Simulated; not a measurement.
Reactions of H8OSi3 (`O[SiH2][SiH2][SiH3]`).

Program: an electronic-structure code. Geometries: PBE0-D4/def2-TZVP. ΔE: electronic, gas phase. CBS: MP2 limit from def2 TZ/QZ plus the TZ coupled-cluster correction, frozen cores. This one scheme is used for every species. For Ge outer-core shells are correlated without core-valence functions, which leaves a few kJ/mol of doubt a bond. Scalar relativity is left out up to krypton. One conformer a species, not always the lowest. Close contacts that the SMILES don't draw, and that count in the energies: H···B 1.43 Å in `B1BC1`; S···B 2.18 Å in `[SiH3][SiH2]BC=S`.

Question: Order these by ΔE at CCSD(T)/CBS, lowest first. (Best estimate.)
A. `O[SiH2][SiH2][SiH3]` + `O[SiH2]SS` → `O[SiH](S)[SiH2][SiH3]` + `O[SiH2]S`
B. `O[SiH2][SiH2][SiH3]` + BH₃ → `B[SiH2][SiH2][SiH3]` + H₂O
C. `O[SiH2][SiH2][SiH3]` + `O[CH]([SiH3])[GeH3]` → `O[SiH2]C(O)[SiH3]` + `[SiH3][SiH2][GeH3]`
D. `O[SiH2][SiH2][SiH3]` + `B1BC1` → trisilane + `OB1BC1`
E. `O[SiH2][SiH2][SiH3]` + `CN([SiH2]F)[SiH](O)O` → `CN([SiH2]O)[SiH2]F` + `O[SiH](O)[SiH2][SiH3]`
F. `O[SiH2][SiH2][SiH3]` + `[CH3][AlH][OH]` → `[CH3][AlH][O][SiH2]O` + disilane
G. `O[SiH2][SiH2][SiH3]` + `CBC=S` → `[SiH3][SiH2]BC=S` + `C[SiH2]O`

Answer: F (-32.6 kcal/mol), A (-27.4 kcal/mol), C (-10.2 kcal/mol), D (-5.5 kcal/mol), G (-1.5 kcal/mol), E (+0.8 kcal/mol), B (+19.5 kcal/mol).

Largest T1 diagnostic: 0.020, for `[SiH3][SiH2]BC=S`.

Wall-clock times of runs on species here: PBE0-D4/def2-TZVP vibrational analysis (17 runs), 0.8 s to 2.9 min each. They ran on 2 to 4 threads of various AMD EPYC, Arm Neoverse and Intel Xeon processors (where recorded), plus one NVIDIA H100 GPU for one of the runs. Some shared hosts and GPUs; development build.
